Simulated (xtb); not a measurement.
CHO2 (SMILES O=C=[OH+]), charge +1, singlet, at a GFN2-xTB geometry.

Input for xtb:
```
$ xtb mol.xyz --gfn 0 --chrg 1 --gbsa water --json

# file mol.xyz
4

O      1.21306943    -0.14410509    -0.06170642
C      0.10887143    -0.00061822    -0.02177577
O     -1.06740096     0.07785148     0.11883730
H     -1.81857638     0.53373819    -0.32639241
```

**Question.** What does this run give for the partial charges in atom order, total energy?

**Answer.** 
| Quantity | Value |
|---|---|
| partial charges in atom order | O1 -0.18, C2 0.96, O3 -0.53, H4 0.74 |
| total energy | -7.5219 Eh |
